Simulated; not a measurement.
All-electron atom: Fm4+ in [Rn] 5f10. All-electron calculation, Dirac Kohn-Sham, PBE, spin-unpolarised, spherical densities, finite nucleus; open shells fill j = l - 1/2 first; Fermi nuclear charge, rms radius 5.89 fm (estimated from 0.836 A^(1/3) + 0.57 fm). Program: a radial shooting solver on a logarithmic mesh with Libxc functionals.

Radial electron density D(r) = 4 pi r^2 rho(r):

r (bohr),D(r) (e/bohr)
0.001865,72.79
0.002171,84.38
0.002507,96.14
0.002895,108.4
0.003344,120.8
0.003893,133.4
0.004496,144.2
0.005192,153.2
0.005996,159.8
0.006981,163.3
0.008062,163.2
0.00931,159.9
0.01075,154.2
0.01252,147.5
0.01446,142.7
0.0167,141.7
0.01928,146.3
0.02245,157.6
0.02592,172.4
0.02994,187.0
0.03457,196.3
0.04025,196.0
0.04648,186.0
0.05368,171.7
0.062,161.9
0.07218,164.3
0.08336,178.0
0.09627,192.5
0.1112,194.1
0.1294,175.2
0.1495,147.4
0.1726,128.8
0.1994,129.9
0.2321,142.9
0.268,145.1
0.3096,126.0
0.3575,93.95
0.4162,65.60
0.4806,53.83
0.5551,51.78
0.6411,49.57
0.7463,42.43
0.8619,33.43
0.9954,25.53
1.15,19.51
1.338,14.29
1.546,9.803
1.785,5.918
2.061,3.045
2.4,1.240
2.771,0.4290
3.201,0.1170
3.696,0.02412
4.303,0.003207
4.97,0.0003259

D(r) has 4 maxima, at r = 0.00744, 0.0372, 0.105, 0.253 bohr, and minima at 0.0160, 0.0656, 0.184 bohr, inside which lie 2.13, 10.82, 30.34 electrons.

Timing: the run behind this took 0.26 s (wall time) on one thread (processor not recorded).
